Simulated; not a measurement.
All-electron atom: Bh in [Rn] 5f14 6d4 7s2 7p1 (not the ground configuration). Calculated with a radial shooting solver on a logarithmic mesh with Libxc functionals: scalar-relativistic Kohn-Sham, PBE, spin-polarised, spherical densities, finite nucleus; open shells are filled with parallel spins first (spin-orbit coupling, left out, can overturn this in heavy ions); Fermi nuclear charge, rms radius 5.97 fm (estimated from 0.836 A^(1/3) + 0.57 fm).

Radial electron density D(r) = 4 pi r^2 rho(r):

r (bohr),D(r) (e/bohr),spin D(r)
0.0004693,21.86,-0.0000227
0.0005552,26.69,-0.0000276
0.0006515,32.12,-0.0000330
0.0007707,38.82,-0.0000395
0.0009044,46.25,-0.0000466
0.00107,55.22,-0.0000550
0.001256,64.92,-0.0000638
0.001485,76.31,-0.0000738
0.001743,88.20,-0.0000837
0.002062,101.5,-0.0000940
0.002419,114.7,-0.000103
0.002862,128.4,-0.000112
0.003359,140.7,-0.000118
0.003973,151.7,-0.000122
0.004662,159.5,-0.000123
0.005515,164.0,-0.000121
0.006472,164.2,-0.000115
0.007656,160.2,-0.000102
0.008985,153.4,-0.0000755
0.01063,145.5,-0.00000324
0.01247,140.4,0.000174
0.01475,141.3,0.000632
0.01731,150.8,0.00163
0.02048,169.7,0.00385
0.02404,192.3,0.00801
0.02843,212.8,0.0160
0.03337,220.9,0.0286
0.03947,212.9,0.0484
0.04632,194.2,0.0730
0.05479,177.1,0.100
0.0643,177.0,0.118
0.07606,195.7,0.112
0.08926,215.3,0.0771
0.1056,214.2,0.0188
0.1239,187.1,-0.0201
0.1466,154.2,0.00429
0.172,146.1,0.0947
0.2035,160.9,0.186
0.2388,166.6,0.174
0.2825,140.3,0.0580
0.3315,98.52,-0.00162
0.3921,69.36,0.138
0.4601,64.27,0.369
0.5443,65.71,0.414
0.6388,59.31,0.167
0.7556,45.79,-0.0855
0.8867,33.45,0.0908
1.049,23.86,0.811
1.231,16.97,1.69
1.456,11.22,2.34
1.709,7.251,2.48
2.021,4.641,2.17
2.372,3.166,1.69
2.806,2.134,1.17
3.293,1.391,0.767
3.895,0.8086,0.470
4.571,0.4401,0.285
5.407,0.2136,0.159
6.346,0.09967,0.0845
7.507,0.04072,0.0378
8.809,0.01511,0.0147
10.42,0.004281,0.00424
12.23,0.0009787,0.000976
14.47,0.0001483,0.000148

D(r) has 5 maxima, at r = 0.00602, 0.0336, 0.0967, 0.229, 0.527 bohr, and minima at 0.0133, 0.0594, 0.165, 0.446 bohr, inside which lie 1.78, 10.57, 30.20, 62.93 electrons.

Cost: the run behind this took 0.48 s of wall time on one thread of Intel Xeon Platinum 8488C. The host was shared with other jobs, which can slow a run.
